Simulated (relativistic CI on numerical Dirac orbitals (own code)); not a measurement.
**One change at a time: Es81+**

Base calculation: Dirac-Coulomb-Breit CI, separate exchange-only KLI orbitals for each configuration, a model potential for QED, unscaled Slater integrals.

Configuration list (outside the closed core [Ne]): 3s²3p⁶, 3s²3p⁵3d, 3s3p⁶3d, 3s²3p⁵4s, 3s²3p⁵4p, 3s²3p⁵4d, 3s²3p⁵4f, 3s3p⁶4s, 3s3p⁶4p, 3p⁶3d4p, 3s3p⁶4d, 3s3p⁶4f, 3s²3p⁵5s, 3s²3p⁵5p, 3s²3p⁵5d, 3s²3p⁵5f, 3s²3p⁵5g, 3s3p⁶5s, 3s²3p⁵6s, 3s²3p⁵6p, 3s3p⁶5p, 3s²3p⁵6d, 3p⁶3d², 3p⁵3d³, 3p⁵3d²4s, 3p⁵3d²4p, 3p⁵3d²4d, 3p⁵3d²4f, 3p⁶3d4s, 3p⁵3d4s², 3p⁵3d4s4p, 3p⁵3d4s4d, 3p⁵3d4s4f. Double excitations out of closed p, d and f shells are left out; levels of such configurations are missing from the list, as are those of other unlisted configurations, and high levels can miss mixing partners. These lack a partner that the ground configuration has and come out too high: 3s²3p⁵5s, 3s²3p⁵5p, 3s²3p⁵5d, 3s²3p⁵5f, 3s²3p⁵5g.

The lowest level and the first level of each name with at least 55 % of one term (blank where a level has no safe partner in the second run):

```
        Level  Base (eV)  Shift (eV)
   3s²3p⁶ ¹S0       0.00        0.00
3s²3p⁵3d ³P°0     348.93       -0.77
3s²3p⁵3d ³P°1     367.28       -0.77
3s²3p⁵3d ³F°4     659.75       -0.66
3s²3p⁵3d ³D°3     684.47       -0.79
3s²3p⁵3d ¹P°1     727.27       -0.79
3s²3p⁵3d ³F°2    1843.43       -0.69
  3s3p⁶3d ³D1    2200.09       -0.30
  3s3p⁶3d ³D2    2211.17       -0.31
  3s3p⁶3d ³D3    2500.71       -0.33
  3s3p⁶3d ¹D2    2522.22       -0.29
   3p⁶3d² ³F2    4424.13       +0.45
   3p⁶3d² ³P0    4462.26       +0.27
3s²3p⁵4s ³P°2    4555.85       -0.44
3s²3p⁵4s ¹P°1    4561.91       -0.47
   3p⁶3d² ³F3    4719.20       +0.58
   3p⁶3d² ¹G4    4739.24       +0.64
   3p⁶3d² ³P1    4744.05       +0.53
   3p⁶3d² ³F4    5026.00       +0.58
   3p⁶3d² ¹S0    5077.37       +0.02
 3s²3p⁵4p ¹P1    5268.57       -0.30
 3s²3p⁵4p ³D3    5268.62       -0.57
```

At this charge energies of transitions that change n are usually good to better than 1 %, and those within a shell (Δn = 0) to a few per cent.

**Question.** One thing was changed in a second run, which moved the levels as shown. Which?
A. P86 correlation estimate
B. Breit term removed
C. QED terms removed
D. configuration mixing switched off

**Answer.** D. Configuration mixing switched off. Without mixing, levels that were pushed by configurations of the same parity and J return to their single-configuration places.

LS names give the leading component of a level, which can be under half, so a name can repeat, a term be missing and a line seem to break the LS rules.

Time and hardware: of two timed runs behind this, the shorter took 3.4 s of wall time and the longer 3.5 s, on one thread of Arm Neoverse V2. The hosts were shared with other jobs.
